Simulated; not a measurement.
Results of a calculation; reference values are marked as such.
Task: All-electron atom: the uranium ion U45+ in [Kr] 4d10 4f1. Level of theory: scalar-relativistic Kohn-Sham, LB94 model potential, spin-polarised, spherical densities, finite nucleus; open shells are filled with parallel spins first (spin-orbit coupling, left out, can overturn this in heavy ions); Fermi nuclear charge, rms radius 5.8571 fm (a radial shooting solver on a logarithmic mesh with Libxc functionals). Some entries of the table are withheld. Estimate them.

orbital,occ.,eigenvalue (hartree),r(max) (bohr)
1s down,1,-4347.979,0.008123
1s up,1,-4347.979,0.008123
2s down,1,-874.8206,0.04827
2s up,1,-874.8183,0.04827
2p down,3,-740.1663,0.04123
2p up,3,-740.1643,0.04123
3s up,1,-276.5478,0.1364
3s down,1,-276.5425,0.1364
3p up,3,-238.9991,0.1390
3p down,3,-238.9895,0.1390
3d up,5,-206.6631,0.1135
3d down,5,-206.6581,0.1135
4s up,1,-118.7109,0.2950
4s down,1,-118.6205,0.2950
4p up,3,(1),(2)
4p down,3,(3),(4)
4d up,5,-92.85717,0.3084
4d down,5,-92.77400,0.3085
4f up,1,-80.97429,0.2541
4f down,0,-80.89486,0.2540

Result: 
(1) 4p up eigenvalue (hartree): -105.4944
(2) 4p up r(max) (bohr): 0.3116
(3) 4p down eigenvalue (hartree): -105.4100
(4) 4p down r(max) (bohr): 0.3116

The run behind this took 0.21 s of wall time on one thread (processor not recorded).
